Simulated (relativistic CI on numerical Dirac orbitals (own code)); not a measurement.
## Electric-dipole transitions in Db27+

Computed by Dirac-Coulomb-Breit CI, separate exchange-only KLI orbitals for each configuration, QED by a radiative potential, unscaled Slater integrals (own radial code, finite nucleus).

Configuration list (outside the closed core [Kr] 4d10 4f14): 5s²5p⁶5d¹⁰, 5s²5p⁶5d⁹5f, 5s²5p⁶5d⁹6s, 5s²5p⁶5d⁹5g, 5s²5p⁵5d¹⁰5f, 5s²5p⁶5d⁹6p, 5s²5p⁵5d¹⁰5g, 5s5p⁶5d¹⁰5f, 5s²5p⁶5d⁹6d, 5s²5p⁵5d¹⁰6s. Double excitations out of closed p, d and f shells are left out; levels of such configurations are missing from the list, as are those of other unlisted configurations, and high levels can miss mixing partners.

| λ vac (Å) | Lower | Upper | A (s⁻¹) | log gf | S velocity/length |
| --- | --- | --- | --- | --- | --- |
| 41.071 | 5s²5p⁶5d⁹5f ¹H°5 [20] | 5s²5p⁵5d¹⁰5f ³G4 [89] | 3.06e+12 | 0.84 | 0.97 |
| 50.060 | 5s²5p⁶5d¹⁰ ¹S0 [1] | 5s²5p⁶5d⁹6p ³D°1 [29] | 2.68e+12 | 0.48 | 0.73 |
| 54.636 | 5s²5p⁶5d¹⁰ ¹S0 [1] | 5s²5p⁶5d⁹5f ¹P°1 [27] | 7.72e+12 | 1.02 | 0.62 |
| 66.323 | 5s²5p⁶5d⁹5f ³D°2 [5] | 5s²5p⁶5d⁹5g ³F2 [65] | 1.15e+12 | 0.58 | 0.79 |
| 66.968 | 5s²5p⁶5d⁹5f ¹D°2 [9] | 5s²5p⁵5d¹⁰5f ³D3 [68] | 9.19e+11 | 0.64 | 0.79 |
| 67.206 | 5s²5p⁶5d⁹5f ³F°3 [6] | 5s²5p⁶5d⁹5g ³G3 [62] | 8.54e+11 | 0.61 | 0.81 |
| 67.759 | 5s²5p⁶5d⁹5f ³F°3 [6] | 5s²5p⁶5d⁹5g ³G4 [60] | 6.01e+11 | 0.57 | 0.89 |
| 68.025 | 5s²5p⁶5d⁹5f ³F°4 [10] | 5s²5p⁵5d¹⁰5f ³F4 [67] | 7.58e+11 | 0.68 | 0.80 |
| 68.961 | 5s²5p⁶5d⁹5f ³H°4 [16] | 5s²5p⁶5d⁹5g ³I5 [75] | 1.15e+12 | 0.96 | 0.98 |
| 68.993 | 5s²5p⁶5d⁹5f ³F°4 [10] | 5s²5p⁵5d¹⁰5f ³G5 [64] | 6.59e+11 | 0.71 | 0.85 |
| 69.024 | 5s²5p⁶5d⁹5f ³G°4 [7] | 5s²5p⁶5d⁹5g ¹H5 [56] | 8.48e+11 | 0.82 | 0.96 |
| 69.129 | 5s²5p⁶5d⁹5f ³H°5 [4] | 5s²5p⁶5d⁹5g ³I6 [51] | 1.12e+12 | 1.02 | 1.00 |
| 69.791 | 5s²5p⁶5d⁹6s ³D3 [11] | 5s²5p⁵5d¹⁰6s ³P°2 [61] | 1.35e+12 | 0.69 | 0.77 |
| 70.847 | 5s²5p⁶5d⁹5f ³G°4 [22] | 5s²5p⁶5d⁹5g ³H5 [83] | 1.07e+12 | 0.95 | 0.92 |
| 70.928 | 5s²5p⁶5d⁹5f ³H°6 [8] | 5s²5p⁶5d⁹5g ³I7 [48] | 1.09e+12 | 1.09 | 1.00 |
| 71.116 | 5s²5p⁶5d⁹5f ¹H°5 [20] | 5s²5p⁶5d⁹5g ¹I6 [77] | 1.11e+12 | 1.04 | 0.97 |
| 71.169 | 5s²5p⁶5d⁹5f ³G°5 [12] | 5s²5p⁶5d⁹5g ³H6 [57] | 9.94e+11 | 0.99 | 0.95 |
| 71.271 | 5s²5p⁶5d⁹5f ³H°5 [4] | 5s²5p⁵5d¹⁰5f ³G4 [45] | 5.28e+11 | 0.56 | 0.97 |
| 72.155 | 5s²5p⁶5d⁹5f ³H°6 [8] | 5s²5p⁵5d¹⁰5f ³G5 [47] | 4.57e+11 | 0.59 | 1.00 |
| 127.25 | 5s²5p⁶5d⁹6s ³D3 [11] | 5s²5p⁶5d⁹6p ³F°4 [30] | 2.54e+11 | 0.74 | 1.00 |

Terms are leading LS components. Brackets give the number of a level in order of energy, since labels repeat. The list gives strong lines, with weight on those to low levels. Levels whose partners in the same complex of configurations lie outside the list can be far off, and so can their lines. Rates are taken at the computed energies, electric ones in the length gauge. A velocity-to-length ratio far from 1 marks an uncertain rate.

At this charge energies of transitions that change n are usually good to better than 1 %, and those within a shell (Δn = 0) to a few per cent.

LS names give the leading component of a level, which can be under half, so a name can repeat, a term be missing and a line seem to break the LS rules.

Timing: the calculation behind this took 1.5 s of wall time on one thread of Arm Neoverse N1. The host was shared with other jobs.
